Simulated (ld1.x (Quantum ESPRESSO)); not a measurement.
PBE PAW dataset for copper, scalar-relativistic all-electron reference.

copper, PAW, made with ld1.x (Quantum ESPRESSO) 7.5 (PBE, scalar-relativistic). Core [Ne], reference 3s2 3p6 3d10 4s1 4p0. Waves: 3s (bound): rcut 0.95, rcutus 1.05 bohr; 4s (bound): rcut 0.95, rcutus 1.05 bohr; 3p (bound): rcut 1.05, rcutus 1.25 bohr; 4p (bound, empty): rcut 1.05, rcutus 1.25 bohr; 3d (bound): rcut 1.05, rcutus 1.30 bohr; 3d channel at 0.85 Ry: rcut 1.05, rcutus 1.30 bohr. Local part: all-electron potential smoothed inside 1.05 bohr (lloc = -1). Core correction: a·sin(br)/r model core inside 0.75 bohr. Augmentation charge: BESSEL, radius 1.00 bohr.

Question: Is the overlap operator S = 1 + Σ q|β⟩⟨β| positive definite (Bessel basis up to 400 Ry)?

Answer: No: its lowest eigenvalue is -0.505, in the p channel, so the generalised eigenproblem breaks down once the basis is large enough.

Question: Tests: 3s2 3p6 3d10 4s0 4p0; 3s2 3p6 3d9 4s0 4p0; 3s2 3p6 3d8 4s0 4p0; 3s2 3p6 3d10 4s0 4p1; 3s2 3p6 3d9 4s1 4p0; 3s1 3p6 3d10 4s1 4p0; 3s2 3p6 3d7 4s0 4p0. Which has the largest error in its energy relative to the reference configuration, and how large is it?

Answer: 3s1 3p6 3d10 4s1 4p0, with -27 meV (all-electron minus pseudo) on +122.23 eV.

The ghost test of this file was not conclusive. Its overlap operator is not positive definite in a basis up to 400 Ry (lowest eigenvalue s -0.02, p -0.51), so the file is unfit for use: the generalised eigenproblem breaks down once the basis is large enough, and its test numbers describe a broken file.

Cost: the calculation behind this needed 2.6 s of wall time on one thread (processor not recorded).
